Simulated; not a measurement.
The gradient vanishes at this geometry of H5N, reached from a start meant as NH5.

```xyz
6

N     -0.1761     0.0000     0.0000
H      0.8561     0.0000     0.0000
H      0.1825     1.7563     0.0000
H     -0.5225     1.4033     0.0000
H     -0.5225    -1.4033     0.0000
H      0.1825    -1.7563     0.0000
```
Charge 0, spin multiplicity 1.

Question: Minimum or saddle, according to frozen-core CCSD(T)/def2-TZVP, restricted?

Answer: Saddle of order 3, 1149i, 728i, 706i cm⁻¹. Modes (cm⁻¹): 1149i, 728i, 706i, 456, 563, 797, 886, 978, 1339, 3388, 3704, 3713. The lowest imaginary mode moves mainly H4, H5, H6, H3. Stepping along it and relaxing lowers the energy by 132.4 kcal/mol: it ends as a complex of H3N + H2 (closest contact N1···H5 2.9 Å), SMILES N.[H][H], and the point group is then C3v (minimum of the loosely bound pieces). At the first point: The log notes that the restricted HF determinant, a minimum among restricted ones, is lowered by spin polarisation, as is common in HF with low-lying triplets, stretched bonds or diradicals. At the end point: Distances between the pieces and their soft modes are only loosely converged.
